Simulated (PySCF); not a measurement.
PySCF input for C3H6FNSi, SMILES F[C@H]1C[SiH2]C=N1, r2SCAN/def2-TZVP. The structure is a stationary point at PBE-D3(BJ)/def2-SVP. The structure was generated by enumeration; whether it is a known compound was not checked. One conformer was computed; it need not be the lowest.

```python
import numpy as np
from pyscf import gto, scf, dft, lo
from pyscf.data import radii
from pyscf.prop.polarizability import rks as pol

mol = gto.M(
    atom='''
    F    -1.72559682   -1.53027625   -0.00096651
    C    -0.77127736   -0.64837043   -0.47327245
    C    -0.92759680    0.73047357    0.19819106
    Si    0.85071655    1.39363444    0.23492861
    C     1.47695278   -0.40689891    0.03482334
    N     0.54702272   -1.24093968   -0.27480215
    H    -0.91457964   -0.56964662   -1.57809688
    H    -1.68641840    1.36154444   -0.30101569
    H    -1.25952520    0.55588330    1.24353585
    H     1.20461650    2.26673161   -0.93994974
    H     1.27332652    2.08566167    1.50055320
    H     2.50528902   -0.80321788    0.15983482
    ''',
    basis='def2-TZVP',
    charge=0,
    spin=0,
    max_memory=1600,
    verbose=4,
)
mf = dft.RKS(mol, xc='r2scan').density_fit(auxbasis='def2-universal-jkfit')
mf.grids.level = 4
mf.conv_tol = 1e-10
mf.max_cycle = 100
mf.kernel()
mf.analyze()

# [left out here: the lines that compute and print the populations, bond orders, multipoles, ESP charges and polarizability]
```

Log of the run:

```
PySCF version 2.14.0

[INPUT] verbose = 4
[INPUT] num. atoms = 12
[INPUT] num. electrons = 54
[INPUT] charge = 0
[INPUT] spin (= nelec alpha-beta = 2S) = 0
[INPUT] symmetry False subgroup None
[INPUT] Mole.unit = angstrom
[INPUT] Symbol           X                Y                Z      unit          X                Y                Z       unit  Magmom
[INPUT]  1 F     -1.725596820000  -1.530276250000  -0.000966510000 AA   -3.260905391220  -2.891803007426  -0.001826439197 Bohr   0.0
[INPUT]  2 C     -0.771277360000  -0.648370430000  -0.473272450000 AA   -1.457502976478  -1.225242539966  -0.894355312802 Bohr   0.0
[INPUT]  3 C     -0.927596800000   0.730473570000   0.198191060000 AA   -1.752903906023   1.380394988533   0.374526823737 Bohr   0.0
[INPUT]  4 Si     0.850716550000   1.393634440000   0.234928610000 AA    1.607621289135   2.633587409362   0.443950731725 Bohr   0.0
[INPUT]  5 C      1.476952780000  -0.406898910000   0.034823340000 AA    2.791036253115  -0.768927500284   0.065806575343 Bohr   0.0
[INPUT]  6 N      0.547022720000  -1.240939680000  -0.274802150000 AA    1.033723124715  -2.345036132305  -0.519300801942 Bohr   0.0
[INPUT]  7 H     -0.914579640000  -0.569646620000  -1.578096880000 AA   -1.728305038703  -1.076476099584  -2.982170901231 Bohr   0.0
[INPUT]  8 H     -1.686418400000   1.361544440000  -0.301015690000 AA   -3.186868907427   2.572946098024  -0.568837213297 Bohr   0.0
[INPUT]  9 H     -1.259525200000   0.555883300000   1.243535850000 AA   -2.380157674988   1.050467194219   2.349942182578 Bohr   0.0
[INPUT] 10 H      1.204616500000   2.266731610000  -0.939949740000 AA    2.276395270132   4.283501940794  -1.776247579456 Bohr   0.0
[INPUT] 11 H      1.273326520000   2.085661670000   1.500553200000 AA    2.406238389946   3.941329344803   2.835634583340 Bohr   0.0
[INPUT] 12 H      2.505289020000  -0.803217880000   0.159834820000 AA    4.734310110680  -1.517861811554   0.302044034969 Bohr   0.0

nuclear repulsion = 290.580983970624
[...]
MO #212 energy= 6.99103554367528   occ= 0
MO #213 energy= 7.09280341281091   occ= 0
MO #214 energy= 7.1167958053307    occ= 0
MO #215 energy= 7.35498446823167   occ= 0
MO #216 energy= 7.38392472746354   occ= 0
MO #217 energy= 7.41781838739448   occ= 0
MO #218 energy= 8.4582715436499    occ= 0
MO #219 energy= 8.5017152531656    occ= 0
MO #220 energy= 8.90249748819294   occ= 0
MO #221 energy= 8.95113506175687   occ= 0
MO #222 energy= 9.12049910363643   occ= 0
MO #223 energy= 11.3972944474278   occ= 0
MO #224 energy= 22.2633082413466   occ= 0
MO #225 energy= 22.378803318524    occ= 0
MO #226 energy= 22.5064501146031   occ= 0
MO #227 energy= 32.3280520788872   occ= 0
MO #228 energy= 57.2722342248956   occ= 0
 ** Mulliken pop on meta-lowdin orthogonal AOs  **
 ** Mulliken pop  **
pop of  0 F 1s            1.99996
pop of  0 F 2s            1.85465
pop of  0 F 3s            0.00446
pop of  0 F 4s            0.00060
pop of  0 F 5s            0.00003
pop of  0 F 2px           1.75068
pop of  0 F 2py           1.77943
pop of  0 F 2pz           1.90581
pop of  0 F 3px           0.00236
pop of  0 F 3py           0.00225
pop of  0 F 3pz           0.00318
pop of  0 F 4px           0.00028
pop of  0 F 4py           0.00024
pop of  0 F 4pz           0.00020
pop of  0 F 3dxy          0.00235
pop of  0 F 3dyz          0.00090
pop of  0 F 3dz^2         0.00077
pop of  0 F 3dxz          0.00101
pop of  0 F 3dx2-y2       0.00103
pop of  0 F 4dxy          0.00028
pop of  0 F 4dyz          0.00010
pop of  0 F 4dz^2         0.00008
pop of  0 F 4dxz          0.00012
pop of  0 F 4dx2-y2       0.00011
pop of  0 F 4f-3          0.00007
pop of  0 F 4f-2          0.00007
pop of  0 F 4f-1          0.00002
pop of  0 F 4f+0          0.00003
pop of  0 F 4f+1          0.00002
pop of  0 F 4f+2          0.00001
pop of  0 F 4f+3          0.00006
pop of  1 C 1s            1.99992
pop of  1 C 2s            0.98490
pop of  1 C 3s            0.00550
pop of  1 C 4s            0.00065
pop of  1 C 5s            0.00010
pop of  1 C 2px           0.78512
pop of  1 C 2py           0.84612
pop of  1 C 2pz           1.05009
pop of  1 C 3px           0.00745
pop of  1 C 3py           0.00777
pop of  1 C 3pz           0.00528
pop of  1 C 4px           0.00052
pop of  1 C 4py           0.00032
pop of  1 C 4pz           0.00060
pop of  1 C 3dxy          0.00245
pop of  1 C 3dyz          0.00211
pop of  1 C 3dz^2         0.00303
pop of  1 C 3dxz          0.00331
pop of  1 C 3dx2-y2       0.00416
pop of  1 C 4dxy          0.00074
pop of  1 C 4dyz          0.00016
pop of  1 C 4dz^2         0.00028
pop of  1 C 4dxz          0.00009
pop of  1 C 4dx2-y2       0.00018
pop of  1 C 4f-3          0.00055
pop of  1 C 4f-2          0.00007
pop of  1 C 4f-1          0.00014
pop of  1 C 4f+0          0.00081
pop of  1 C 4f+1          0.00023
pop of  1 C 4f+2          0.00008
pop of  1 C 4f+3          0.00031
pop of  2 C 1s            1.99991
pop of  2 C 2s            1.08535
pop of  2 C 3s            0.00168
pop of  2 C 4s            0.00211
pop of  2 C 5s            0.00013
pop of  2 C 2px           1.18833
pop of  2 C 2py           1.06802
pop of  2 C 2pz           1.11196
pop of  2 C 3px           0.00228
pop of  2 C 3py           0.00218
pop of  2 C 3pz           0.00184
pop of  2 C 4px           0.00096
pop of  2 C 4py           0.00067
pop of  2 C 4pz           0.00051
pop of  2 C 3dxy          0.00136
pop of  2 C 3dyz          0.00073
pop of  2 C 3dz^2         0.00130
pop of  2 C 3dxz          0.00049
pop of  2 C 3dx2-y2       0.00088
pop of  2 C 4dxy          0.00047
pop of  2 C 4dyz          0.00021
pop of  2 C 4dz^2         0.00029
pop of  2 C 4dxz          0.00055
pop of  2 C 4dx2-y2       0.00028
pop of  2 C 4f-3          0.00059
pop of  2 C 4f-2          0.00029
pop of  2 C 4f-1          0.00010
pop of  2 C 4f+0          0.00060
pop of  2 C 4f+1          0.00035
pop of  2 C 4f+2          0.00013
pop of  2 C 4f+3          0.00009
pop of  3 Si 1s           1.99998
pop of  3 Si 2s           1.99976
pop of  3 Si 3s           1.07069
pop of  3 Si 4s           0.00283
pop of  3 Si 5s           0.00017
pop of  3 Si 2px          1.99989
pop of  3 Si 2py          1.99989
pop of  3 Si 2pz          1.99989
pop of  3 Si 3px          0.68917
pop of  3 Si 3py          0.77215
pop of  3 Si 3pz          0.84936
pop of  3 Si 4px          0.00670
pop of  3 Si 4py          0.00783
pop of  3 Si 4pz          0.00743
pop of  3 Si 5px          0.00065
pop of  3 Si 5py          0.00071
pop of  3 Si 5pz          0.00025
pop of  3 Si 6px          0.00005
pop of  3 Si 6py          0.00005
pop of  3 Si 6pz          0.00003
pop of  3 Si 3dxy         0.00461
pop of  3 Si 3dyz         0.00750
pop of  3 Si 3dz^2        0.00578
pop of  3 Si 3dxz         0.00300
pop of  3 Si 3dx2-y2      0.00478
pop of  3 Si 4dxy         0.00162
pop of  3 Si 4dyz         0.00250
pop of  3 Si 4dz^2        0.00093
pop of  3 Si 4dxz         0.00107
pop of  3 Si 4dx2-y2      0.00137
pop of  3 Si 4f-3         0.00012
pop of  3 Si 4f-2         0.00018
pop of  3 Si 4f-1         0.00085
pop of  3 Si 4f+0         0.00013
pop of  3 Si 4f+1         0.00029
pop of  3 Si 4f+2         0.00019
pop of  3 Si 4f+3         0.00046
pop of  4 C 1s            1.99991
pop of  4 C 2s            1.09838
pop of  4 C 3s            0.00417
pop of  4 C 4s            0.00147
pop of  4 C 5s            0.00019
pop of  4 C 2px           1.05334
pop of  4 C 2py           1.10310
pop of  4 C 2pz           0.89244
pop of  4 C 3px           0.00381
pop of  4 C 3py           0.00639
pop of  4 C 3pz           0.00264
pop of  4 C 4px           0.00125
pop of  4 C 4py           0.00158
pop of  4 C 4pz           0.00034
pop of  4 C 3dxy          0.00205
pop of  4 C 3dyz          0.00037
pop of  4 C 3dz^2         0.00187
pop of  4 C 3dxz          0.00217
pop of  4 C 3dx2-y2       0.00305
pop of  4 C 4dxy          0.00044
pop of  4 C 4dyz          0.00025
pop of  4 C 4dz^2         0.00020
pop of  4 C 4dxz          0.00007
pop of  4 C 4dx2-y2       0.00044
pop of  4 C 4f-3          0.00066
pop of  4 C 4f-2          0.00019
pop of  4 C 4f-1          0.00038
pop of  4 C 4f+0          0.00042
pop of  4 C 4f+1          0.00057
pop of  4 C 4f+2          0.00013
pop of  4 C 4f+3          0.00036
pop of  5 N 1s            1.99993
pop of  5 N 2s            1.44473
pop of  5 N 3s            0.00928
pop of  5 N 4s            0.00038
pop of  5 N 5s            0.00006
pop of  5 N 2px           1.10522
pop of  5 N 2py           1.54208
pop of  5 N 2pz           1.08801
pop of  5 N 3px           0.00538
pop of  5 N 3py           0.00758
pop of  5 N 3pz           0.00276
pop of  5 N 4px           0.00024
pop of  5 N 4py           0.00042
pop of  5 N 4pz           0.00026
pop of  5 N 3dxy          0.00405
pop of  5 N 3dyz          0.00262
pop of  5 N 3dz^2         0.00295
pop of  5 N 3dxz          0.00053
pop of  5 N 3dx2-y2       0.00150
pop of  5 N 4dxy          0.00016
pop of  5 N 4dyz          0.00009
pop of  5 N 4dz^2         0.00025
pop of  5 N 4dxz          0.00013
pop of  5 N 4dx2-y2       0.00013
pop of  5 N 4f-3          0.00048
pop of  5 N 4f-2          0.00017
pop of  5 N 4f-1          0.00014
pop of  5 N 4f+0          0.00014
pop of  5 N 4f+1          0.00018
pop of  5 N 4f+2          0.00006
pop of  5 N 4f+3          0.00021
pop of  6 H 1s            0.87498
pop of  6 H 2s            0.00569
pop of  6 H 3s            0.00267
pop of  6 H 2px           0.00043
pop of  6 H 2py           0.00022
pop of  6 H 2pz           0.00101
pop of  7 H 1s            0.85917
pop of  7 H 2s            0.00396
pop of  7 H 3s            0.00221
pop of  7 H 2px           0.00038
pop of  7 H 2py           0.00032
pop of  7 H 2pz           0.00017
pop of  8 H 1s            0.85133
pop of  8 H 2s            0.00454
pop of  8 H 3s            0.00230
pop of  8 H 2px           0.00024
pop of  8 H 2py           0.00011
pop of  8 H 2pz           0.00052
pop of  9 H 1s            1.08027
pop of  9 H 2s            0.00333
pop of  9 H 3s            0.00060
pop of  9 H 2px           0.00023
pop of  9 H 2py           0.00116
pop of  9 H 2pz           0.00219
pop of  10 H 1s           1.07643
pop of  10 H 2s           0.00352
pop of  10 H 3s           0.00053
pop of  10 H 2px          0.00031
pop of  10 H 2py          0.00074
pop of  10 H 2pz          0.00253
pop of  11 H 1s           0.86408
pop of  11 H 2s           0.00547
pop of  11 H 3s           0.00268
pop of  11 H 2px          0.00075
pop of  11 H 2py          0.00030
pop of  11 H 2pz          0.00011
 [note: PySCF takes these on meta-Lowdin orbitals]
 ** Mulliken atomic charges  **
charge of    0F =     -0.31117
charge of    1C =      0.28694
charge of    2C =     -0.47466
charge of    3Si =      0.55711
charge of    4C =     -0.18261
charge of    5N =     -0.22012
charge of    6H =      0.11500
charge of    7H =      0.13378
charge of    8H =      0.14098
charge of    9H =     -0.08779
charge of   10H =     -0.08407
charge of   11H =      0.12661
Dipole moment(X, Y, Z, Debye):  0.93682,  2.70506, -0.10984
Mulliken charges [-0.2218  0.2239 -0.3325  0.2655 -0.1327 -0.2013  0.0782  0.1264  0.1242
 -0.0245 -0.0225  0.1171] spin [0. 0. 0. 0. 0. 0. 0. 0. 0. 0. 0. 0.]
lowdin charges [ 0.1116 -0.3948 -0.3564  0.3213 -0.3046  0.1188  0.1387  0.1416  0.1564
 -0.0283 -0.029   0.1249] spin [0. 0. 0. 0. 0. 0. 0. 0. 0. 0. 0. 0.]
meta_lowdin charges [-0.3112  0.2869 -0.4747  0.5571 -0.1826 -0.2201  0.115   0.1338  0.141
 -0.0878 -0.0841  0.1266] spin [0. 0. 0. 0. 0. 0. 0. 0. 0. 0. 0. 0.]
IAO charges [-0.3218  0.2803 -0.5828  0.7025 -0.2367 -0.2466  0.144   0.1632  0.1702
 -0.1161 -0.1119  0.1557] spin [0. 0. 0. 0. 0. 0. 0. 0. 0. 0. 0. 0.]
bond order F1-C2: Mayer 1.036, Wiberg (Lowdin) 1.643
bond order F1-C3: Mayer -0.022, Wiberg (Lowdin) 0.103
bond order C2-C3: Mayer 0.956, Wiberg (Lowdin) 1.199
bond order C2-Si4: Mayer 0.041, Wiberg (Lowdin) 0.203
bond order C3-Si4: Mayer 0.977, Wiberg (Lowdin) 1.107
bond order C2-C5: Mayer 0.045, Wiberg (Lowdin) 0.298
bond order C3-C5: Mayer 0.004, Wiberg (Lowdin) 0.134
bond order Si4-C5: Mayer 0.940, Wiberg (Lowdin) 1.070
bond order C2-N6: Mayer 0.970, Wiberg (Lowdin) 1.319
bond order C3-N6: Mayer 0.016, Wiberg (Lowdin) 0.121
bond order Si4-N6: Mayer 0.081, Wiberg (Lowdin) 0.250
bond order C5-N6: Mayer 1.864, Wiberg (Lowdin) 2.262
bond order C2-H7: Mayer 0.973, Wiberg (Lowdin) 0.833
bond order C3-H8: Mayer 0.950, Wiberg (Lowdin) 0.861
bond order C3-H9: Mayer 0.926, Wiberg (Lowdin) 0.833
bond order Si4-H10: Mayer 0.935, Wiberg (Lowdin) 0.920
bond order Si4-H11: Mayer 0.941, Wiberg (Lowdin) 0.928
bond order C5-H12: Mayer 0.934, Wiberg (Lowdin) 0.883
dipole / D [ 0.9368  2.7051 -0.1098] traceless quadrupole (Buckingham) / D A [[ 3.2837 -3.8253  1.8197]
 [-3.8253 -6.593  -0.1274]
 [ 1.8197 -0.1274  3.3093]]
ESP charges [-0.2567  0.4195 -0.3664  0.291   0.1096 -0.452   0.0662  0.1034  0.1576
 -0.0802 -0.0742  0.0822]
Isotropic polarizability 67.9609187032
Polarizability anisotropy 18.4053018262
```

The run converged. The polarizability is in bohr³. The anisotropy that PySCF prints uses only the diagonal elements of the tensor, so it depends on the axes; the off-diagonal elements here (xy 6.96, xz 3.48, yz 4.38 bohr³) make the rotationally invariant anisotropy larger.

Cost: roughly 8 core-minutes.
